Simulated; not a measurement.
Dynamic dipole polarisability and lines of the francium ion Fr7+, [Hg]. Method: scalar-relativistic Kohn-Sham, LB94 model potential, spin-unpolarised, spherical densities, finite nucleus; Fermi nuclear charge, rms radius of each element as measured or else 0.836 A^(1/3) + 0.57 fm; computed with a radial shooting solver on a logarithmic mesh with Libxc functionals. Time-dependent linear response with the Hartree and adiabatic LDA kernel, continuum included through the Sternheimer equations, no spin-orbit coupling, so fine structure and intercombination lines are absent. Lines are the poles of the dipole polarisability below minus the highest occupied eigenvalue, found on a grid refined at the orbital gaps; the lowest seven at most are given, and weak or close lines can be missed. The first line takes the name of the lowest orbital gap if no other gap lies below it; otherwise a line is named after a gap within 0.6 % of it, if that gap stands alone.

photon energy (eV),alpha (bohr^3)
0,3.624
1.856,3.637
12.995,4.506
24.134,80.36
35.273,-0.1670
46.411,1.508
57.550,8.720
68.689,1.662

Lines (eV, oscillator strength): 24.470 (50.67 nm, 6s-6p), f = 1.74; 58.685 (21.13 nm, unassigned), f = 1.28; 80.407 (15.42 nm, 6s-8p), f = 0.358; 85.798 (14.45 nm, unassigned), f = 2.63. Higher lines, where found, are left out when the end of the mesh affects them. Those listed give 75 % of the static polarisability (sum of f/w^2). Orbital energy gaps for comparison: 6s-6p 21.828 eV; 5d-6p 57.221 eV; 6s-7p 62.576 eV; 5d-5f 75.287 eV; 6s-8p 80.633 eV. At laser wavelengths: 1550 nm 3.626, 1064 nm 3.629, 780 nm 3.633, 532 nm 3.644, 355 nm 3.671, 266 nm 3.709, 193 nm 3.792 bohr^3.

Timing: the calculation behind this took 11 s of wall time on one thread (processor not recorded).
